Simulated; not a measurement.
Relaxation of C3H12Si2 (intended: SMILES CC(C)([SiH3])[SiH3]; all coordinates scaled by 1.20). Method: PBE-D3(BJ)/def2-TZVP, restricted.

Input:
```yaml
crystal:
  periodic: [false, false, false]
  atoms:
    - { symbol: C, position_ang: [-0.0955, -1.147, 1.555] }
    - { symbol: C, position_ang: [-0.0013, -0.1567, 0.0062] }
    - { symbol: C, position_ang: [0.0758, -1.2674, -1.4597] }
    - { symbol: Si, position_ang: [-1.8139, 1.1808, -0.1503] }
    - { symbol: Si, position_ang: [1.833, 1.1593, 0.0579] }
    - { symbol: H, position_ang: [-1.1819, -1.9209, 1.5506] }
    - { symbol: H, position_ang: [-0.1518, -0.3507, 2.624] }
    - { symbol: H, position_ang: [0.9751, -1.9337, 1.6737] }
    - { symbol: H, position_ang: [0.1444, -0.5589, -2.5881] }
    - { symbol: H, position_ang: [-1.0076, -2.0434, -1.5168] }
    - { symbol: H, position_ang: [1.1494, -2.0562, -1.3936] }
    - { symbol: H, position_ang: [-3.2734, 0.1902, -0.1937] }
    - { symbol: H, position_ang: [-1.8784, 2.2565, 1.2473] }
    - { symbol: H, position_ang: [-1.7151, 2.1417, -1.6272] }
    - { symbol: H, position_ang: [1.7508, 2.235, 1.4544] }
    - { symbol: H, position_ang: [3.2761, 0.1514, 0.1802] }
    - { symbol: H, position_ang: [1.9142, 2.1202, -1.42] }
basis:
  gaussian: { orbitals: def2-TZVP }
hamiltonian:
  xc: pbe
  dispersion: d3bj
magnetization:
  spin_polarized: false
relax:
  f_tol: 0.004
  max_steps: 150
  escape_saddle: false
```

Output:

```
[...]
mean field evaluation 8: about -19041.3783 eV, gradient 2.6e-1 eV
mean field evaluation 16: about -19041.3446 eV, gradient 1.8e-3 eV
mean field -19041.34461655 eV, -699.7565079712 hartree, gradient 2.0e-5 eV, S^2 0.000000; 0 other end points of the search recorded, 0 dependent functions left out
the calculation of the forces begins
reference -19041.34467759 eV, -699.7565102146 hartree; 29, 29 occupied and 210, 210 virtual orbitals, 1572 factors
relax step   1: F+E_penalty+E_count = -19041.80861128 eV  Δ(F+E_penalty+E_count) = +0.000e0 eV  max|allowed force component| = 3.473e0 eV/Å  Δτ_max = 0.0000 Å  (31 SCF iters, accepted)
these checks for a lower state are left out or cut short: starts, cluster_reference, orbital_swaps, neighbouring_geometries, increment
integrals: 0.20 GiB planned
1572 factors; their error is unknown
mean field: 1.27 GiB planned
mean field -19047.19664446 eV, -699.9715660305 hartree, gradient 2.0e-5 eV, S^2 0.000000; 0 other end points of the search recorded, 0 dependent functions left out
the calculation of the forces begins
reference -19047.19670283 eV, -699.9715681755 hartree; 29, 29 occupied and 210, 210 virtual orbitals, 1572 factors
relax step   2: F+E_penalty+E_count = -19047.59508160 eV  Δ(F+E_penalty+E_count) = -5.786e0 eV  max|allowed force component| = 2.291e0 eV/Å  Δτ_max = 0.1950 Å  (38 SCF iters, accepted)
these checks for a lower state are left out or cut short: starts, cluster_reference, orbital_swaps, neighbouring_geometries, increment
integrals: 0.20 GiB planned
1572 factors; their error is unknown
mean field: 1.30 GiB planned
mean field evaluation 32: about -19049.5380 eV, gradient 1.1e-3 eV
mean field -19049.53802640 eV, -700.0576102296 hartree, gradient 7.5e-6 eV, S^2 0.000000; 0 other end points of the search recorded, 0 dependent functions left out
the calculation of the forces begins
reference -19049.53808148 eV, -700.0576122535 hartree; 29, 29 occupied and 210, 210 virtual orbitals, 1572 factors
relax step   3: F+E_penalty+E_count = -19049.95278205 eV  Δ(F+E_penalty+E_count) = -2.358e0 eV  max|allowed force component| = 1.660e0 eV/Å  Δτ_max = 0.1919 Å  (31 SCF iters, accepted)
these checks for a lower state are left out or cut short: starts, cluster_reference, orbital_swaps, neighbouring_geometries, increment
integrals: 0.20 GiB planned
1572 factors; their error is unknown
mean field: 1.33 GiB planned
mean field -19050.24332659 eV, -700.0835295334 hartree, gradient 1.6e-5 eV, S^2 0.000000; 0 other end points of the search recorded, 0 dependent functions left out
the calculation of the forces begins
reference -19050.24337955 eV, -700.0835314797 hartree; 29, 29 occupied and 210, 210 virtual orbitals, 1572 factors
relax step   4: F+E_penalty+E_count = -19050.69598670 eV  Δ(F+E_penalty+E_count) = -7.432e-1 eV  max|allowed force component| = 3.931e-1 eV/Å  Δτ_max = 0.1990 Å  (30 SCF iters, accepted)
these checks for a lower state are left out or cut short: starts, cluster_reference, orbital_swaps, neighbouring_geometries, increment
integrals: 0.20 GiB planned
1572 factors; their error is unknown
mean field: 1.34 GiB planned
mean field -19050.26084810 eV, -700.0841734371 hartree, gradient 1.7e-5 eV, S^2 0.000000; 0 other end points of the search recorded, 0 dependent functions left out
the calculation of the forces begins
reference -19050.26090091 eV, -700.0841753778 hartree; 29, 29 occupied and 210, 210 virtual orbitals, 1572 factors
relax step   5: F+E_penalty+E_count = -19050.71402859 eV  Δ(F+E_penalty+E_count) = -1.804e-2 eV  max|allowed force component| = 1.172e-1 eV/Å  Δτ_max = 0.0472 Å  (31 SCF iters, accepted)
these checks for a lower state are left out or cut short: starts, cluster_reference, orbital_swaps, neighbouring_geometries, increment
integrals: 0.20 GiB planned
1572 factors; their error is unknown
mean field: 1.33 GiB planned
mean field -19050.26300092 eV, -700.0842525518 hartree, gradient 1.7e-5 eV, S^2 0.000000; 0 other end points of the search recorded, 0 dependent functions left out
the calculation of the forces begins
reference -19050.26305377 eV, -700.0842544939 hartree; 29, 29 occupied and 210, 210 virtual orbitals, 1572 factors
relax step   6: F+E_penalty+E_count = -19050.71579536 eV  Δ(F+E_penalty+E_count) = -1.767e-3 eV  max|allowed force component| = 3.897e-2 eV/Å  Δτ_max = 0.0126 Å  (31 SCF iters, accepted)
these checks for a lower state are left out or cut short: starts, cluster_reference, orbital_swaps, neighbouring_geometries, increment
integrals: 0.20 GiB planned
1572 factors; their error is unknown
mean field: 1.33 GiB planned
mean field -19050.26362449 eV, -700.0842754674 hartree, gradient 1.7e-5 eV, S^2 0.000000; 0 other end points of the search recorded, 0 dependent functions left out
the calculation of the forces begins
reference -19050.26367736 eV, -700.0842774105 hartree; 29, 29 occupied and 210, 210 virtual orbitals, 1572 factors
relax step   7: F+E_penalty+E_count = -19050.71644593 eV  Δ(F+E_penalty+E_count) = -6.506e-4 eV  max|allowed force component| = 1.037e-2 eV/Å  Δτ_max = 0.0179 Å  (31 SCF iters, accepted)
these checks for a lower state are left out or cut short: starts, cluster_reference, orbital_swaps, neighbouring_geometries, increment
integrals: 0.20 GiB planned
1572 factors; their error is unknown
mean field: 1.33 GiB planned
mean field evaluation 64: about -19050.3093 eV, gradient 5.3e-1 eV
mean field -19050.26378018 eV, -700.0842811889 hartree, gradient 1.7e-5 eV, S^2 0.000000; 0 other end points of the search recorded, 0 dependent functions left out
the calculation of the forces begins
reference -19050.26383307 eV, -700.0842831326 hartree; 29, 29 occupied and 210, 210 virtual orbitals, 1572 factors
relax step   8: F+E_penalty+E_count = -19050.71651268 eV  Δ(F+E_penalty+E_count) = -6.675e-5 eV  max|allowed force component| = 7.673e-3 eV/Å  Δτ_max = 0.0066 Å  (32 SCF iters, accepted)
these checks for a lower state are left out or cut short: starts, cluster_reference, orbital_swaps, neighbouring_geometries, increment
integrals: 0.20 GiB planned
1572 factors; their error is unknown
mean field: 1.34 GiB planned
mean field -19050.26378959 eV, -700.0842815350 hartree, gradient 1.7e-5 eV, S^2 0.000000; 0 other end points of the search recorded, 0 dependent functions left out
the calculation of the forces begins
reference -19050.26384249 eV, -700.0842834788 hartree; 29, 29 occupied and 210, 210 virtual orbitals, 1572 factors
relax step   9: F+E_penalty+E_count = -19050.71651931 eV  Δ(F+E_penalty+E_count) = -6.630e-6 eV  max|allowed force component| = 7.076e-4 eV/Å  Δτ_max = 0.0012 Å  (32 SCF iters, accepted)
integrals: 0.20 GiB planned
1572 factors; their error is unknown
mean field: 1.34 GiB planned
mean field evaluation 96: about -19050.2638 eV, gradient 1.2e-2 eV
mean field -19050.26378959 eV, -700.0842815350 hartree, gradient 1.7e-5 eV, S^2 0.000000; 1 other end points of the search recorded, 0 dependent functions left out
the calculation of the forces begins
reference -19050.26384249 eV, -700.0842834788 hartree; 29, 29 occupied and 210, 210 virtual orbitals, 1572 factors
Total energy: -19050.71657221 eV, -700.1009209891 hartree
Atom 0 at    -0.080064    -0.950356     1.304174 Å, force    -0.000018    -0.000707     0.000044 eV/Å
Atom 1 at    -0.001000    -0.121847     0.004804 Å, force    -0.000010     0.000453    -0.000018 eV/Å
Atom 2 at     0.063703    -1.051370    -1.225172 Å, force    -0.000016    -0.000708     0.000009 eV/Å
Atom 3 at    -1.533917     0.985335    -0.126544 Å, force    -0.000291     0.000435    -0.000034 eV/Å
Atom 4 at     1.549851     0.967092     0.049466 Å, force     0.000363     0.000461     0.000003 eV/Å
Atom 5 at    -0.972912    -1.597826     1.305383 Å, force    -0.000172    -0.000201    -0.000136 eV/Å
Atom 6 at    -0.127513    -0.316260     2.202158 Å, force     0.000002     0.000366    -0.000087 eV/Å
Atom 7 at     0.799102    -1.608384     1.406465 Å, force     0.000182    -0.000176    -0.000099 eV/Å
Atom 8 at     0.121015    -0.490882    -2.170303 Å, force    -0.000006     0.000372     0.000057 eV/Å
Atom 9 at    -0.826192    -1.700916    -1.275912 Å, force    -0.000187    -0.000190     0.000131 eV/Å
Atom 10 at     0.945815    -1.711468    -1.174712 Å, force     0.000169    -0.000167     0.000133 eV/Å
Atom 11 at    -2.760799     0.123356    -0.161855 Å, force     0.000227    -0.000145     0.000019 eV/Å
Atom 12 at    -1.631049     1.903594     1.051770 Å, force    -0.000129     0.000084    -0.000073 eV/Å
Atom 13 at    -1.492969     1.806579    -1.377519 Å, force    -0.000135     0.000088     0.000051 eV/Å
Atom 14 at     1.523099     1.884938     1.231793 Å, force     0.000138     0.000089    -0.000041 eV/Å
Atom 15 at     2.762546     0.090698     0.153398 Å, force    -0.000249    -0.000147    -0.000009 eV/Å
Atom 16 at     1.661182     1.787918    -1.197492 Å, force     0.000132     0.000092     0.000048 eV/Å
Dipole moment:    -0.001615    -0.197334     0.007789 e Å
```

Vibrations at the relaxed geometry, end of the output:

```
Atom 10 at     0.945815    -1.711468    -1.174712 Å, force     0.000169    -0.000167     0.000133 eV/Å
Atom 11 at    -2.760799     0.123356    -0.161855 Å, force     0.000227    -0.000144     0.000019 eV/Å
Atom 12 at    -1.631049     1.903594     1.051770 Å, force    -0.000129     0.000083    -0.000073 eV/Å
Atom 13 at    -1.492969     1.806579    -1.377519 Å, force    -0.000136     0.000088     0.000051 eV/Å
Atom 14 at     1.523099     1.884938     1.231793 Å, force     0.000138     0.000089    -0.000041 eV/Å
Atom 15 at     2.762546     0.090698     0.153398 Å, force    -0.000250    -0.000146    -0.000008 eV/Å
Atom 16 at     1.661183     1.787918    -1.197492 Å, force     0.000133     0.000092     0.000049 eV/Å
Dipole moment:    -0.001615    -0.197334     0.007789 e Å
Vibrations: 104.62 157.91 160.12 188.46 226.74 228.28 233.21 262.29 311.11 495.57 540.29 596.04 640.27 659.41 749.66 869.46 887.31 904.61 906.87 908.42 913.87 914.68 940.42 997.14 1089.09 1112.54 1154.37 1345.26 1365.64 1430.35 1440.12 1447.37 1453.28 2138.51 2143.65 2155.17 2160.40 2161.25 2168.08 2940.37 2941.41 2996.23 2998.90 3025.41 3026.11 cm⁻¹, zero-point energy 3.501950 eV
```

Outcome: the intended bonds are there; minimum. Another start of this set ends 1.16 eV lower at this level (C[Si](C)(C)[SiH3]; C3v). Bonds are judged by distance (1.2 times the sum of covalent radii, 1.32 for bridging hydrogen, 1.5 where pieces are held stiffly; atoms across a flat four-ring of two O, N, S or halogen bridges, and doubly bridged s-block atoms, are not joined).
